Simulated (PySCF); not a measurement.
Th²⁺: ionisation energy

Th²⁺ [Rn] 5f1 6d1 (high-spin determinant) → Th³⁺ [Rn] 5f1 (2F), as a difference of total energies. All numbers are calculated (PySCF 2.14, the spin-free X2C one-electron Hamiltonian (Gaussian nucleus), in cc-pVDZ-X2C). The calculations carry no spin-orbit coupling.

```
method  ionisation energy (eV)
   LDA                  18.160
r2SCAN                  18.103
```

A first-order spin-orbit estimate (lowest level to lowest level, LS coupling) adds 0.206 eV.

One determinant can mix LS terms or lose the atom's symmetry, so its energy needn't be that of a pure term.

For comparison: 18.32 ± 0.05 eV (semi-empirical (NIST evaluation); NIST Atomic Spectra Database, ionization energies).
